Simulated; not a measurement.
The numbers below are computed, except where a source is named.
Trend from K4+ to Fr4+: ionisation energy by Delta-SCF between NIST ground configurations, and size. Level of theory: Dirac Kohn-Sham, PBE, spin-unpolarised, spherical densities, finite nucleus; open shells fill j = l - 1/2 first; Fermi nuclear charge, rms radius of each element as measured or else 0.836 A^(1/3) + 0.57 fm (a radial shooting solver on a logarithmic mesh with Libxc functionals).

[
 {"species": "K4+", "configuration": "[Ne] 3s2 3p3", "IE (eV)": "80.017", "NIST (eV)": "82.7", "kind": "semi-emp.", "-e(HOMO) (eV)": "71.290 (3p3/2)", "outermost": "3p3/2", "<r> outermost (bohr)": "1.24", "r at 0.001 e/bohr^3 (bohr)": "2.72"},
 {"species": "Rb4+", "configuration": "[Ar] 3d10 4s2 4p3", "IE (eV)": "67.183", "NIST (eV)": "68.4", "kind": "theory", "-e(HOMO) (eV)": "60.041 (4p3/2)", "outermost": "4p3/2", "<r> outermost (bohr)": "1.53", "r at 0.001 e/bohr^3 (bohr)": "3.03"},
 {"species": "Cs4+", "configuration": "[Kr] 4d10 5s2 5p3", "IE (eV)": "55.861", "NIST (eV)": "56", "kind": "theory", "-e(HOMO) (eV)": "50.040 (5p3/2)", "outermost": "5p3/2", "<r> outermost (bohr)": "1.88", "r at 0.001 e/bohr^3 (bohr)": "3.41"},
 {"species": "Fr4+", "configuration": "[Hg] 6p3", "IE (eV)": "50.555", "NIST (eV)": "50", "kind": "theory", "-e(HOMO) (eV)": "45.259 (6p3/2)", "outermost": "6p3/2", "<r> outermost (bohr)": "2.07", "r at 0.001 e/bohr^3 (bohr)": "3.52"}
]

Reference values: NIST Atomic Spectra Database (exp. = measured, semi-emp. = semi-empirical, theory = theoretical value adopted there). Spin polarisation and multiplet splitting are left out, so open shells lie too high by an amount that depends on their filling.

Beside tabulated values, note that spin-unpolarised runs miss the spin-polarisation part of the exchange energy of open shells.

Time and hardware: 8 timed runs behind this needed 0.08 to 0.21 s of wall time each (median 0.15 s), on one thread (processor not recorded).
